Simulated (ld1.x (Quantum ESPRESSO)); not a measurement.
Building the RRKJ potential for iron (PBEsol, scalar-relativistic).

```
Element                 : Fe
Generator               : ld1.x (Quantum ESPRESSO) 7.5
Type                    : norm-conserving RRKJ (Kleinman–Bylander form)
Functional              : PBEsol
Relativity              : scalar-relativistic
Frozen core             : [Ar]
Valence charge          : 8
Reference configuration : 3d6 4s1 4p0 (charge +1)
Partial waves           : 4p (bound, empty): rc 2.60 bohr; 3d (bound): rc 1.40 bohr; 4s (bound): rc 2.35 bohr
Local potential         : the s channel
Core correction         : a·sin(br)/r model core inside 0.70 bohr
```

All-electron outer shells of the reference configuration (PBEsol, scalar-relativistic, ld1.x):

| shell | level (eV) | outermost node (bohr) | outermost maximum (bohr) |
| --- | --- | --- | --- |
| 3p | -68.47 | 0.30 | 0.72 |
| 3d | -15.98 | – | 0.71 |
| 4s | -12.33 | 1.00 | 2.29 |
| 4p | -7.29 | 1.09 | 2.83 |

Task: Estimate the cutoffs (Ry, on a coarse ladder) from which the occupation-weighted sum of valence levels, in a spherical-Bessel basis at the reference potential, stays within 10 and 1 mRy of its value at 400 Ry.

Result: 90 Ry and 140 Ry.

Task: Does the potential have ghost states?

Result: No extra level below or beside the all-electron valence levels (p, d, s, f tested).

Task: Which valence shell sets the plane-wave cutoff?

Result: 3d: its level needs 90 Ry to come within 1 mRy, against 18 Ry for 4s.

Task: Tests: 3d6 4s2 4p0; 3d6 4s0 4p0; 3d5 4s0 4p0; 3d7 4s1 4p0; 3d6 4s1 4p1; 3d6 4s0 4p1; 3d6 4s1.5 4p0. Which has the largest error in its energy relative to the reference configuration, and how large is it?

Result: 3d5 4s0 4p0, with -490 meV (all-electron minus pseudo) on +50.30 eV.

Run time: the calculation behind this took 2.8 s of wall time on one thread (processor not recorded).
